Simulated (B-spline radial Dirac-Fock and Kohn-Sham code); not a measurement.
**Th⁴⁺: non-radiative channels of the N7 vacancy**

System: thorium as Th⁴⁺, configuration [Xe] 4f14 5d10 6s2 6p6, inside a Watson sphere of charge -4 and radius 2.2 Å (a model of the Madelung potential; inside it an electron's potential energy is raised by 26.2 eV).

These are calculated numbers from a radial B-spline solver; the model is independent-particle rates on relativistic LDA orbitals of the hole state (multipoles up to L = 3, Coulomb Auger matrix elements, transition energies from Dirac-Fock). Kinetic energies are configuration averages from the vacuum level; the two-hole energies are estimated from single-hole states.

```
transition  kinetic energy (eV)  width (meV)  share (%)
   N7-O3O4                14.00         15.4       11.8
   N7-O3O5                22.30         49.3       37.9
   N7-O2P1                22.93        0.938        0.7
   N7-O2P3                54.63         1.03        0.8
   N7-O3P1                69.41         5.62        4.3
   N7-O3P2                91.15         2.09        1.6
   N7-O3P3                101.1         6.92        5.3
   N7-O4O4                110.1         1.49        1.1
   N7-O4O5                116.9         15.7       12.1
   N7-O5O5                124.2         13.9       10.7
   N7-O4P1                164.9        0.585        0.4
   N7-O5P1                171.8         1.52        1.2
   N7-O4P2                186.8        0.649        0.5
   N7-O5P2                193.5         1.70        1.3
   N7-O4P3                196.4         3.75        2.9
   N7-O5P3                203.4         8.26        6.4
```

The listed channels hold 99 % of the non-radiative rate. Summed by principal shells, of 0.130 eV in all: NOO 73.7 %, NOP 25.7 %, NPP 0.7 %.
